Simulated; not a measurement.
Start from `N[SiH](F)CF` and change one atom or group to get `N[SiH](F)[CH2][AlH2]`.

PBE0-D4/def2-TZVP geometries, multiplicity 1. Each molecule was computed in one conformer, which needn't be the lowest. `N[SiH](F)[CH2][AlH2]` holds a close contact that its SMILES doesn't draw: Al···F 2.03 Å.

| property | `N[SiH](F)CF` |
| --- | --- |
| HOMO energy (ωB97M-V/def2-TZVPP) / eV | -10.58 |
| LUMO energy (ωB97M-V/def2-TZVPP) / eV | 1.96 |
| HOMO energy (B3LYP/def2-TZVPP) / eV | -7.88 |
| size of the dipole moment (ωB97M-V/def2-TZVPP) / D | 1.65 |
| HOMO–LUMO gap (PBE0/def2-TZVPP) / eV | 8.49 |
| HOMO–LUMO gap (PBE/def2-TZVPP) / eV | 6.07 |

Q: What does the change do to each property? (Estimate.)

A: Computed: 
| property | `N[SiH](F)[CH2][AlH2]` | shift |
| --- | --- | --- |
| HOMO energy (ωB97M-V/def2-TZVPP) / eV | -9.72 | 0.86 |
| LUMO energy (ωB97M-V/def2-TZVPP) / eV | 1.41 | -0.55 |
| HOMO energy (B3LYP/def2-TZVPP) / eV | -7.30 | 0.58 |
| size of the dipole moment (ωB97M-V/def2-TZVPP) / D | 3.52 | 1.87 |
| HOMO–LUMO gap (PBE0/def2-TZVPP) / eV | 7.40 | -1.09 |
| HOMO–LUMO gap (PBE/def2-TZVPP) / eV | 5.38 | -0.69 |

With PBE0 the HOMO rises by 0.61 eV and the LUMO falls by 0.48 eV, so the gap narrows by about 1.09 eV. PBE moves the HOMO by 0.33 eV and ωB97M-V by 0.86 eV. Dipoles are sizes alone; their direction can turn.

B3LYP here is the variant with VWN-RPA as its local correlation; programs differ in this.

Positive LUMOs are unbound, so they and the gaps depend on the basis.

Wall-clock times of runs on species here (10 to 12 atoms): PBE0-D4/def2-TZVPP single point (2 runs), 1.3 s each; wB97M-V/def2-TZVPP single point (2 runs), 4.2 to 4.3 s each; B97M-V/def2-TZVPP single point, 9 s; PBE0-D4/def2-TZVP relaxation (2 runs), 14 to 16 s each; PBE0-D4/def2-TZVP vibrational analysis, 2.3 min. They ran on 4 threads of AMD EPYC 9R45 or Intel Xeon 6975P-C (where recorded). Some hosts were shared, and the program was a development build.
